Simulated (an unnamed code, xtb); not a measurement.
CH2AlGaO: which of two structures lies lower

Structure X: a singlet given by its coordinates. Structure Y: a singlet given by its coordinates. Both are isolated molecules in the gas phase, relaxed with PBE0-D3(BJ)/def2-SVP.

X (Å):

| atom | x (Å) | y (Å) | z (Å) |
| --- | --- | --- | --- |
| C | -0.8951 | 0.2033 | 0.1736 |
| Al | 1.3413 | -1.0246 | -0.2057 |
| Ga | -1.3933 | 0.3999 | 2.1923 |
| O | 0.1734 | -0.4230 | 0.9873 |
| H | -0.5397 | 1.0771 | -0.3968 |
| H | -1.4293 | -0.5233 | -0.4605 |

Close contacts (Å): C1–Ga3 2.09, C1–O4 1.48, Al2–O4 1.77, Ga3–O4 2.14, C1–H5 1.10, C1–H6 1.10.

Y (Å):

```xyz
6

C    -0.7748   -0.6071    1.2836
Al   -0.1099   -0.8726    3.2185
Ga   -1.2559    1.8681    0.8344
O    -0.6618    0.6054    2.1359
H    -1.8125   -0.8476    1.0046
H    -0.0696   -0.6118    0.4380
```

Close contacts (Å): C1–Al2 2.06, C1–Ga3 2.56, C1–O4 1.49, Al2–O4 1.91, Ga3–O4 1.91, C1–H5 1.10, C1–H6 1.10.

Energies in hartree; the thermal terms are from PBE0-D3(BJ)/def2-SVP harmonic frequencies (ideal gas, rigid rotor, one conformer each, 298.15 K, 1 atm) and include the zero-point energy:

|  | X | Y |
| --- | --- | --- |
| E, CCSD(T)/def2-TZVP | −2279.820798 | −2279.816539 |
| zero-point energy | 0.028932 | 0.029081 |
| H(298 K) − E | 0.035552 | 0.035449 |
| G(298 K) − E | −0.001936 | −0.001039 |

Problem. Work out ΔE, ΔE₀, ΔH and ΔG for X → Y in kcal/mol (1 Eh = 627.51 kcal/mol) and the equilibrium ratio [Y]/[X].

Solution. 1. ΔE = −2279.816539 − (−2279.820798) = +0.004259 Eh = +2.67 kcal/mol.
2. ΔE₀ = ΔE + ΔZPE = +0.004259 + (+0.000149) Eh = +2.77 kcal/mol.
3. ΔH = ΔE + (−0.000103) Eh = +2.61 kcal/mol.
4. ΔG = ΔE + (+0.000897) Eh = +3.24 kcal/mol, so ΔS = (ΔH − ΔG)/T = −8.8 J/(mol K).
5. kT = 0.9442 mEh, so K = [Y]/[X] = exp(−ΔG/kT) = exp(−5.46) ≈ 0.0043.

Structure X is favoured at this temperature. An error of 1 kcal/mol in ΔG would change K by a factor of 5.4. GFN2-xTB, r2SCAN-D4/def2-SVP gave ΔE the other sign. Mirror images and further conformers aren't counted.

Other levels gave ΔE = −2.5 (GFN2-xTB); +15.1 (HF/STO-3G, GFN2-xTB geometries); −0.8 (r2SCAN-D4/def2-SVP, GFN2-xTB geometries); +0.9 (PBE0-D3(BJ)/def2-SVP); +3.7 (HF/def2-TZVP); +2.5 (MP2/def2-TZVP) kcal/mol. The correlated steps freeze 16 core orbitals; the filled d shell of Ga is correlated, in a basis made for valence electrons. Programs: unnamed code, xtb 6.7.1.

Wall times with 6 atoms in the input: unnamed code (10 runs), 0.68 to 50 s each. They ran on 2 threads of Arm Neoverse V1. The times give a sense of scale. The hosts were shared with other jobs. The unnamed code was a development build.
